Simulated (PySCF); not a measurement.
Precursor series Hf OH-OCH3. Gas-phase values, no solvent. One relaxed conformer stands for each flexible species; it need not be the lowest.

The HOMO from two functionals at the same geometries (BP86-D3(BJ)/def2-SVP), both in PySCF: PBE-D3(BJ)/def2-TZVP and TPSSh-D3(BJ)/def2-TZVP. 

```tsv
species	PBE-D3(BJ)/def2-TZVP (eV)	TPSSh-D3(BJ)/def2-TZVP (eV)
1 of 4 OH replaced by OCH3 ([Hf(OH)3(OCH3)])	-6.24	-6.95
2 of 4 OH replaced by OCH3 ([Hf(OH)2(OCH3)2])	-6.05	-6.75
3 of 4 OH replaced by OCH3 ([Hf(OH)(OCH3)3])	-5.99	-6.69
4 of 4 OH replaced by OCH3 ([Hf(OCH3)4])	-6.00	-6.69
```

Over these rows, drawn at random from the members with no instability flagged (it was tested for open shells, ions and some series alone), PBE minus TPSSh-D3(BJ): mean +0.70 eV, from +0.69 eV to +0.71 eV.
